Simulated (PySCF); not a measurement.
## Telling isomers of C6H12OSi apart by NMR

[PySCF: σ from GIAO-PBE0/pcSseg-1; PBE0-D3(BJ)/def2-SVP geometry; non-relativistic; rapidly exchanging positions averaged; isolated molecule; one conformer]

References, each an isolated molecule treated in the same way: TMS for 1H (σ = 31.27 ppm) and 13C (σ = 184.41 ppm). Where no couplings were computed, multiplicities follow the n + 1 count of equivalent neighbours, and m marks all less simple cases (inequivalent or close neighbours, rings, F or P nearby). Shifts are as computed. Against solution values, carbons near 30 ppm lie about +2 ppm off and those near 130 ppm about +5 ppm. Of 1309 compounds with measured shifts, 239 miss one by over three times the rms of a fit or turn the order of signals round; such compounds aren't used in these exercises.

(1) Tabulate the signals of `C=CO[SiH2]C1CCC1`, `O=C[C@@H]1CCC[SiH2]C1` and their relative energies.

(2) What is the quickest way to tell C=CO[SiH2]C1CCC1 from O=C[C@@H]1CCC[SiH2]C1?

## Answers

(1) 
```tsv
SMILES	carbon types	δC	δH	E rel. (kcal/mol)
C=CO[SiH2]C1CCC1	2×CH 4×CH2	158.5, 94.2, 22.7, 22.2, 17.0	6.57 (m, 1H), 4.90 (d, 2H), 4.41 (m, 1H), 4.25 (m, 1H), 2.37 (m, 2H), 2.13 (m, 1H), 1.82 (m, 1H), 1.79 (m, 1H), 1.72 (m, 2H)	16.2
O=C[C@@H]1CCC[SiH2]C1	2×CH 4×CH2	205.6, 50.8, 29.1, 25.1, 8.7, 7.6	9.29 (d, 1H), 4.19 (m, 1H), 4.16 (m, 1H), 2.10 (m, 1H), 1.80 (m, 1H), 1.45 (m, 1H), 1.38 (m, 1H), 1.03 (m, 1H), 0.86 (m, 1H), 0.63 (m, 1H), 0.62 (m, 1H), 0.59 (m, 1H)	0.0
```

Energies are electronic energies at PBE0/pcSseg-1 on these geometries, without zero-point or thermal terms, each for the one conformer computed, which needn't be the lowest.

(2) Count the carbon signals: 5 against 6. The first has a β carbon of an enol-ether or enamine type C=C (CH2) at 94.2 ppm, the second an aldehyde carbonyl carbon (CH) at 205.6 ppm. Their most deshielded carbons lie at 158.5 and 205.6 ppm. In the proton spectra the most deshielded non-exchanging signals are 6.57 (m, 1H) and 9.29 (d, 1H).

Run times: of two timed runs behind this (PBE0/pcSseg-1 NMR shielding; inputs of 20 atoms), the shorter took 28 s of wall time and the longer 56 s, on one thread of Arm Neoverse N1 or Arm Neoverse V2. The hosts were shared with other jobs.
